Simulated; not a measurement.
The mendelevium ion Md5+, 96 electrons, occupied as [Rn] 5f10.

Calculated with a radial shooting solver on a logarithmic mesh with Libxc functionals: non-relativistic Kohn-Sham, LDA (Slater exchange, Perdew-Wang correlation), spin-unpolarised, spherical densities, point nucleus; relativity is left out, which matters for an element this heavy.

Energy parts (eV):
| part | energy |
|---|---|
| total | -871258.61 |
| kinetic | 871043.77 |
| electron-nucleus | -2061625.49 |
| Hartree | 332768.64 |
| exchange-correlation | -13445.54 |

Orbitals (lengths in bohr, moments of r in powers of bohr; <r^-3> diverges for s and p1/2; r(max) is where P^2 peaks; r(90%) holds 90 % of the orbital's charge):
orbital  occ.  eigenvalue (eV)  <r^-3>    r(max)  r(90%)
1s          2        -121947.1       -  0.009943  0.0266
2s          2        -21610.32       -   0.05366  0.0955
2p          6        -20981.45   37650   0.04146  0.0847
3s          2        -5661.218       -    0.1442   0.224
3p          6        -5346.054    8698    0.1348   0.217
3d         10        -4755.192    1600    0.1046   0.194
4s          2        -1543.238       -    0.3107   0.460
4p          6        -1392.751    2351    0.3065   0.462
4d         10        -1110.266   402.7    0.2926   0.462
4f         14        -714.6760   109.3    0.2433   0.451
5s          2        -388.8634       -    0.6218   0.913
5p          6        -326.7833   615.5    0.6357   0.951
5d         10        -215.8867   90.94    0.6684    1.05
5f         10         -82.0741   15.74    0.7590    1.40
6s          2         -98.8328       -     1.297    1.97
6p          6         -79.8440   110.8     1.396    2.16

The highest occupied level is 6p at -79.844 eV. The density falls to 0.001 e/bohr^3 at r = 3.10 bohr. Summed over all electrons, <r^2> = 43.55 bohr^2, which gives a Langevin (diamagnetic) susceptibility term of -34.5 x 10^-6 cm^3/mol. Virial ratio -V/T = 2.00025.

The calculation behind this needed 0.13 s of wall time on one thread (processor not recorded).
